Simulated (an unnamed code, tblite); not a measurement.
Removing and adding an electron: W(C6H5OMe)2 (C14H16O2W). Total charge 0; singlet. Geometry: PBE-D4/def2-SVP. The unnamed code, gas phase; energy differences of separate SCF runs; the oxidised species was run as a doublet alone; the reduced species was run as a doublet alone.

```xyz
33

W     0.042   -0.004   -0.118
C    -1.275    1.936    0.002
O    -2.616    2.067    0.222
C    -3.497    1.724   -0.833
C    -0.461    1.820    1.169
C     0.972    1.723    1.048
C     1.562    1.745   -0.252
C     0.748    1.736   -1.420
C    -0.691    1.782   -1.302
H    -4.521    1.762   -0.414
H    -3.289    0.695   -1.207
H    -3.436    2.440   -1.684
H    -0.950    1.842    2.154
H     1.601    1.696    1.950
H     2.655    1.650   -0.355
H     1.211    1.690   -2.418
H    -1.308    1.828   -2.210
C     0.946   -1.909    0.914
O     1.840   -2.002    1.943
C     3.196   -1.698    1.672
C    -0.421   -1.747    1.290
C    -1.449   -1.684    0.282
C    -1.079   -1.786   -1.094
C     0.291   -1.823   -1.477
C     1.326   -1.835   -0.469
H     3.720   -1.694    2.647
H     3.293   -0.695    1.197
H     3.677   -2.459    1.015
H    -0.670   -1.706    2.361
H    -2.508   -1.621    0.576
H    -1.856   -1.718   -1.872
H     0.569   -1.840   -2.543
H     2.379   -1.917   -0.774
```

In the def2 sets W takes a core potential; there is no spin–orbit coupling. The xTB rows come from tblite. B3LYP takes the VWN-RPA correlation. Single mean-field runs in def2-TZVP are fitted with def2-universal-jkfit. HOMO above LUMO, or a gap near zero within one spin, warns that the state may not be the lowest or that an electron is smeared out.

```
              level  −HOMO (eV)  vertical IE (eV)  −LUMO (eV)  vertical EA (eV)  HOMO–LUMO gap (eV)  IE − EA (eV)                                                                   remarks
           GFN1-xTB        8.21             10.75        7.10              4.86                1.11          5.89                                                                         –
           GFN2-xTB        8.10             10.56        6.22              3.96                1.87          6.59                                                                         –
   PBE-D4/def2-TZVP        3.04              5.32        1.37             -0.61                1.67          5.93  HOMO above zero (-1 doublet), gap within one spin near zero (-1 doublet)
revPBE-D4/def2-TZVP        2.96              5.33        1.27             -0.58                1.69          5.91  HOMO above zero (-1 doublet), gap within one spin near zero (-1 doublet)
r2SCAN-D4/def2-TZVP        3.13              5.16        1.22             -0.71                1.92          5.88                                              HOMO above zero (-1 doublet)
 B3LYP-D4/def2-TZVP        3.80              5.28        0.75             -0.66                3.05          5.93                                              HOMO above zero (-1 doublet)
  PBE0-D4/def2-TZVP        3.98              5.19        0.59             -0.72                3.39          5.91                                              HOMO above zero (-1 doublet)
  ωB97X-V/def2-TZVP        6.08              5.02       -1.29             -0.91                7.37          5.93                                              HOMO above zero (-1 doublet)
```

   A HOMO above zero means that the electron is unbound at that level or that self-interaction error raises the level; the energy of removing that electron tells which. Raw xTB energy differences between charge states are shifted by several eV; the methods need an empirical correction for them. Sets without diffuse functions give affinities that are too small. A negative affinity means that the extra electron isn't bound; its size then hangs on the basis.

Wall-clock times with 33 atoms in the input: B3LYP-D4/def2-TZVP single point in the unnamed code (3 runs), 5.5 to 17 s each on one NVIDIA H100 GPU, with 2 threads; PBE-D4/def2-TZVP single point in the unnamed code (3 runs), 7 to 13 s each on one NVIDIA H100 GPU, with 2 threads; r2SCAN-D4/def2-TZVP single point in the unnamed code (3 runs), 14 to 29 s each on one NVIDIA H100 GPU, with 2 threads; PBE0-D4/def2-TZVP single point in the unnamed code (3 runs), 11 to 25 s each on one NVIDIA H100 GPU, with 2 threads; revPBE-D4/def2-TZVP single point in the unnamed code (3 runs), 14 to 24 s each on one NVIDIA H100 GPU, with 2 threads; wB97X-V/def2-TZVP single point in the unnamed code (3 runs), 9.5 to 41 s each on one NVIDIA H100 GPU, with 2 threads. They ran on 2 threads of AMD EPYC 7R13, plus one NVIDIA H100 GPU. The hosts and some GPUs were shared with other jobs. The unnamed code was a development build.
